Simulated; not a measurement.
C2H5NSi can be A, `NC#C[SiH3]`, or B, `C[SiH2]C#N`.

Program: an electronic-structure code. Geometries: PBE0-D4/def2-TZVP. ΔE: electronic, gas phase. CCSD(T)/CBS adds triple-zeta CCSD(T) − MP2 to the extrapolated MP2 energy (def2 sets, frozen cores). Functionals use def2-TZVPP. B3LYP here is the variant with VWN-RPA as its local correlation; programs differ in this. Each species was taken in one conformer, which may not be the lowest.

Which is lower in electronic energy at CCSD(T)/CBS, and by how much? (An estimate is asked.)

The calculation gave: B, by 181.8 kJ/mol.

Give E(B) − E(A) in kJ/mol with B2PLYP, B3LYP, CCSD(T)/def2-SVP, HF/def2-TZVPP, PBE-D4, LDA (SPW92), r2SCAN-D4. (Best estimate.)

The program gave: B2PLYP -177.7, B3LYP -167.1, CCSD(T)/def2-SVP -190.0, HF/def2-TZVPP -184.8, PBE-D4 -160.6, LDA (SPW92) -134.7, r2SCAN-D4 -167.8. None reverses the order clearly.

Does the order hold for the free energy at 298.15 K (harmonic terms from PBE0-D4)? (Best estimate.)

The program gave: Yes: G(B) − G(A) = -173.8 kJ/mol, for one conformer each. Modes under 60 cm⁻¹, often nearly free rotors, make the harmonic entropy too high.

Largest T1 diagnostic: 0.013.

In def2-TZVPP, CCSD(T) changes the Hartree–Fock value by −3.8 kJ/mol (the triples alone add +0.3 kJ/mol) and MP2 changes it by −3.3 kJ/mol. From BLYP to BHLYP (50 % exact exchange), in def2-TZVPP and without D4, E(B) − E(A) moves by −4.0 kJ/mol.

Wall-clock times of runs on species here (9 atoms): PBE0-D4/def2-TZVPP single point (2 runs), 2.2 to 2.8 s each; CCSD(T)/def2-SVP single point (2 runs), 2.3 to 2.8 s each; PBE0-D4/def2-TZVP relaxation (2 runs), 15 to 18 s each; PBE0-D4/def2-TZVP vibrational analysis (2 runs), 89 s to 2 min each. They ran on 2 threads of AMD EPYC 7R13 or Arm Neoverse V1. The hosts were shared with other jobs. The program was a development build.
